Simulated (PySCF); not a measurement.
Several orderings of computed values.

Species are written as SMILES; each is one conformer at its optimised geometry, gas phase, non-relativistic unless stated; the electronic structure was computed with PySCF and density fitting.

The conformers computed, where there is a choice (atom-mapped SMILES and torsion angles):
- `[CH3:1][CH:2]([CH3:3])[N:4]([CH3:5])[SiH2:6][PH2:7]`: C1–C2–N4–C5 -150°, C2–N4–Si6–P7 178°, H–P7–Si6–N4 180°, H–P7–Si6–N4 -87°
- `[CH3:1][C:2]#[C:3][C@@H:4]([CH3:5])[C:6](=[O:7])[NH:8][CH3:9]`: C3–C4–C6–O7 143°, C4–C6–N8–C9 180°
- `[CH3:1][CH:2]([CH3:3])[SiH2:4][C@H:5]([Cl:6])[CH2:7][SiH3:8]`: C1–C2–Si4–C5 -62°, C2–Si4–C5–Cl6 -65°, Si4–C5–C7–Si8 170°
- `[CH2:1]=[C:2]([CH3:3])[SiH2:4][Si@H:5]([SiH3:6])[PH2:7]`: C1–C2–Si4–Si5 -10°, C2–Si4–Si5–Si6 -53°, H–P7–Si5–Si4 58°, H–P7–Si5–Si4 -34°
- `[CH:1]#[C:2][c:3]1[cH:4][cH:5][cH:6][c:7]([CH2:8][CH:9]=[CH2:10])[cH:11]1`: C6–C7–C8–C9 -80°, C7–C8–C9–C10 121°
- `[CH3:1][PH:2][CH2:3][CH2:4][CH2:5][P:6]([CH3:7])[CH3:8]`: C1–P2–C3–C4 -170°, P2–C3–C4–C5 180°, C3–C4–C5–P6 -61°, C4–C5–P6–C7 -177°
- `[CH2:1]=[C:2]([C:3]#[C:4][CH3:5])[c:6]1[cH:7][cH:8][cH:9][cH:10][cH:11]1`: C1–C2–C6–C7 -148°

The conformers of `C=C[C@H]1C[C@@H]2[C@H](C1)[C@]2(F)C#N` aren't listed.

Question: Rank by smallest rotational constant, highest first (GFN2-xTB).
A. `CC#C[C@@H](C)C(=O)NC`
B. `CC(C)N(C)[SiH2]P`
C. `C#Cc1ccoc1Cl`
D. `CC(C)[SiH2][C@H](Cl)C[SiH3]`

Answer: C (1.005 GHz), B (0.851 GHz), A (0.795 GHz), D (0.489 GHz).

Question: Rank by HOMO energy, highest first (PBE0/pcSseg-1 at GFN2-xTB geometries).
A. `CC#C[C@@H](C)C(=O)NC`
B. `C=C(C)[SiH2][Si@H]([SiH3])P`
C. `C#CC1=CC(CC=C)=CC=C1`
D. `CPCCCP(C)C`

Answer: D (-6.41 eV), C (-6.83 eV), A (-6.95 eV), B (-7.21 eV).

Question: Rank by HOMO–LUMO gap, highest first (PBE0/pcSseg-1 at GFN2-xTB geometries).
A. `CPCCCP(C)C`
B. `C#Cc1cccc(CC=C)c1`
C. `CC#Cc1ccc2c(c1)CC2`
D. `C=C[C@H]1C[C@@H]2[C@H](C1)[C@]2(F)C#N`
E. `C=C(C#CC)c1ccccc1`
F. `C#Cc1ccoc1Cl`
G. `CC(C)[SiH2][C@H](Cl)C[SiH3]`
H. `CC(C)N(C)[SiH2]P`

Answer: G (8.02 eV), D (7.36 eV), A (7.18 eV), H (6.94 eV), F (6.00 eV), B (5.82 eV), C (5.66 eV), E (5.35 eV).

Question: Rank by dipole moment, highest first (PBE0/pcSseg-1 at GFN2-xTB geometries).
A. `C#Cc1cccc(CC=C)c1`
B. `CC(C)N(C)[SiH2]P`
C. `CC#Cc1ccc2c(c1)CC2`
D. `CPCCCP(C)C`
E. `CC#C[C@@H](C)C(=O)NC`

Answer: E (4.18 D), B (1.55 D), D (1.39 D), A (0.73 D), C (0.29 D).

Give the two extremes of that set in atomic units.

`CC#Cc1ccc2c(c1)CC2`: 0.11 au; `CC#C[C@@H](C)C(=O)NC`: 1.64 au.

Cost: 10 timed runs behind this (PBE0/pcSseg-1 NMR shielding; inputs of 11 to 24 atoms) took 28 to 82 s of wall time each (median 44 s), on one thread of various Arm Neoverse and Intel Xeon processors (where recorded). Some hosts were shared, so the times are rough.
